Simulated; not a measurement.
A made-up structure of C2H6BO (charge +1), singlet:

```csv
atom,x (Å),y (Å),z (Å)
C1,-0.1061,-0.7044,-0.0709
C2,0.0713,0.7748,0.0437
B3,-0.7915,1.5596,-0.6263
O4,0.8381,-1.5619,0.6618
H5,-1.6368,1.1130,-1.2655
H6,-0.7265,2.7073,-0.5930
H7,0.8539,1.2468,0.6346
H8,-0.8157,-1.2836,-0.6044
H9,0.7902,-2.5309,0.6389
H10,1.5615,-1.2144,1.2089
```

It is relaxed with PBE-D4/def2-SVP and then PBE0-D4/def2-TZVP. Atoms count as bonded within 1.22 times the sum of their covalent radii (H–H: 0.88 Å). The end point is not checked to be a true minimum.

(1) Does its bonding change? (A judgement: the text doesn't fix the answer.)

Results:

(1) By the calculation: No: no bond forms or breaks.

Where it ends: The first stage lowers the energy by 1.66 eV in 6 steps. It ends as C₂H₆BO ([BH2][CH][CH][OH2]), total charge +1:
```json
{"atom": "C1", "x (Å)": "-0.0941", "y (Å)": "-0.6254", "z (Å)": "0.0304"}
{"atom": "C2", "x (Å)": "0.1379", "y (Å)": "0.6620", "z (Å)": "0.0989"}
{"atom": "B3", "x (Å)": "-0.8485", "y (Å)": "1.5767", "z (Å)": "-0.7068"}
{"atom": "O4", "x (Å)": "0.7250", "y (Å)": "-1.5784", "z (Å)": "0.8132"}
{"atom": "H5", "x (Å)": "-1.6985", "y (Å)": "1.0479", "z (Å)": "-1.3504"}
{"atom": "H6", "x (Å)": "-0.7282", "y (Å)": "2.7555", "z (Å)": "-0.6556"}
{"atom": "H7", "x (Å)": "0.9584", "y (Å)": "1.0634", "z (Å)": "0.6905"}
{"atom": "H8", "x (Å)": "-0.8608", "y (Å)": "-1.1875", "z (Å)": "-0.4847"}
{"atom": "H9", "x (Å)": "0.9294", "y (Å)": "-2.4226", "z (Å)": "0.3694"}
{"atom": "H10", "x (Å)": "1.5178", "y (Å)": "-1.1850", "z (Å)": "1.2230"}
```

Labels in which every atom is bracketed show which atoms are joined, not bond orders.

For scale, one of the runs: PBE0-D4/def2-TZVP relaxation, 160 basis functions, launched by `dft run in.yaml --threads 2 --pin off --events-out ev --progress --plain --max-ram 4352MiB`. Hardware: 2 CPU threads of an Arm Neoverse V2, shared host. Wall time about 57 s.
